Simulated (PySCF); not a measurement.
## Cost of excited-state runs on `C#CCCc1cc(C)cs1`, C$_{9}$H$_{10}$S

Geometry (Å), atoms numbered from 1 in this order:
```xyz
20

C     2.449    1.753   -1.225
C     2.521    0.647   -0.774
C     2.583   -0.700   -0.247
C     1.354   -1.525   -0.673
C     0.105   -0.972   -0.079
C    -0.766   -0.079   -0.614
C    -1.838    0.262    0.254
C    -2.926    1.215   -0.117
C    -1.746   -0.382    1.445
S    -0.368   -1.409    1.534
H     2.398    2.726   -1.611
H     3.492   -1.186   -0.612
H     2.629   -0.656    0.845
H     1.271   -1.513   -1.762
H     1.494   -2.556   -0.343
H    -0.654    0.331   -1.602
H    -3.383    0.918   -1.060
H    -3.693    1.242    0.653
H    -2.520    2.219   -0.242
H    -2.409   -0.325    2.286
```

PySCF with density fitting, on 1 thread of an Arm Neoverse N1, shared host. Command: `OMP_NUM_THREADS=1 python excited_run.py task.json out`

(1) How long does this run take, and how much memory?
- excited states, PBE0/def2-SVP; Tamm-Dancoff; spin-orbit couplings; 8 states; 4 triplets; quadratic response for 4 states

Results:

(1) 
```csv
run,level,basis functions,wall time,peak memory (GiB)
excited states,PBE0/def2-SVP,194,78 s,0.86
```
Times from a shared host are rough.
